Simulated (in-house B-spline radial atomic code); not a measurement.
Settings and results of a run for Hs⁵⁺. Level of theory: Dirac-Hartree-Fock, average of the jj configuration, Fermi nucleus of rms radius 5.96664 fm; calculated with a radial B-spline atomic code at the basis-set limit.

In the input, a minus or plus after the letter marks the j = l - 1/2 or j = l + 1/2 subshell.

Command:
```bash
python run_scf.py task.json out
```
Settings (nuclear radius in fm, mass in u):
```
Z                108
configuration    1s2 2s2 2p6 3s2 3p6 3d10 4s2 4p6 4d10 4f14 5s2 5p6 5d10 5f14 6s2 6p6 6d-3
hamiltonian      dirac
method           hf
spin_polarised   False
nucleus          fermi
rms_radius       5.96664
atomic_mass      269.13365
speed_of_light   137.035999084
```

Output (hartree, bohr):
```
 radial grid: 70 intervals, B-splines of order 8, outer radius 33.6842 bohr

 iter        energy (Eh)    residual
    1      -42821.244937    3.49e+00
    2      -42831.320300    2.90e-01
    3      -42832.603411    1.15e-01
    4      -42832.691860    4.79e-02
    5      -42832.704083    1.13e-02
    6      -42832.705012    1.25e-03
    7      -42832.705027    6.24e-04
    8      -42832.705035    6.82e-05
    9      -42832.705036    7.41e-07

 total energy                    -42832.70504
 kinetic                           58746.7168
 electron-nucleus                -116216.9471
 electron-electron                 14637.5253

 first-order corrections (not in the total)
   Gaunt                            76.8172
   retardation                      -7.8640
   frequency dependence             -2.1644
   self-energy                      71.5210
   Uehling                         -23.7329
   Wichmann-Kroll                    1.4661
   recoil                            0.0442

 orbital      occ     eigenvalue          <r>       <r^2>       <1/r>     <1/r^3>       r_max    small
 1s1/2      2.000     -6414.1900    0.0105182 0.000160045     169.803           -    0.005813  1.88e-01
 2s1/2      2.000     -1290.1528    0.0431787  0.00228788     44.8624           -     0.03713  4.58e-02
 2p1/2      2.000     -1251.8552    0.0339246  0.00150225     45.1511           -     0.02487  4.63e-02
 2p3/2      4.000      -927.0453    0.0465675  0.00264983     27.5086     64209.1     0.03613  3.59e-02
 3s1/2      2.000      -347.2384     0.113816   0.0150136     15.8718           -      0.1063  1.61e-02
 3p1/2      2.000      -329.2995     0.105721   0.0132167     15.8453           -     0.09719  1.61e-02
 3p3/2      4.000      -250.8442     0.128181   0.0191668      11.167     17182.4       0.119  1.30e-02
 3d3/2      4.000      -223.3996     0.109629   0.0141252     11.0463     3090.08     0.09038  1.29e-02
 3d5/2      6.000      -209.4591     0.115873   0.0156525     10.2927     2127.81     0.09586  1.22e-02
 4s1/2      2.000      -100.3888     0.244625    0.067763     6.75941           -      0.2356  6.15e-03
 4p1/2      2.000       -91.7874     0.240684   0.0661677     6.66672           -      0.2303  6.07e-03
 4p3/2      4.000       -69.5514     0.281312   0.0900089     5.10865      4975.5        0.27  4.96e-03
 4d3/2      4.000       -56.2092     0.273472   0.0861835     4.93178     870.678      0.2563  4.72e-03
 4d5/2      6.000       -52.4527     0.284747   0.0932045     4.66299      579.59       0.267  4.46e-03
 4f5/2      6.000       -34.9252     0.264847    0.081033      4.4331     154.696      0.2199  4.09e-03
 4f7/2      8.000       -33.8511     0.270095   0.0841203     4.33349     141.261      0.2244  3.99e-03
 5s1/2      2.000       -27.2089     0.491482    0.270226     3.07129           -      0.4736  2.21e-03
 5p1/2      2.000       -23.4169     0.502147    0.283352     2.96307           -      0.4799  2.10e-03
 5p3/2      4.000       -17.3058     0.583331    0.381946     2.37436     1327.91      0.5553  1.67e-03
 5d3/2      4.000       -11.7170     0.624727     0.44273     2.16209     205.948      0.5786  1.43e-03
 5d5/2      6.000       -10.7938     0.651137    0.480498     2.05102     133.704      0.6017  1.33e-03
 5f5/2      6.000        -4.2196     0.788022    0.726205     1.64872     24.6009      0.6639  9.06e-04
 5f7/2      8.000        -4.0304     0.801868    0.750472     1.61364     22.1771      0.6768  8.76e-04
 6s1/2      2.000        -6.5018      1.03434     1.19351     1.33731           -      0.9629  6.14e-04
 6p1/2      2.000        -5.1758      1.11339     1.38824     1.22772           -        1.02  5.30e-04
 6p3/2      4.000        -3.8232      1.31929     1.94349    0.988488     246.565       1.204  3.81e-04
 6d3/2      3.000        -2.3371       1.6575      3.0949    0.771738     26.4207       1.455  2.37e-04
```


For the Dirac Hamiltonian the kinetic term is c α·p + (β - 1)c².

The run behind this needed 1.3 s (wall time) on one thread (processor not recorded).
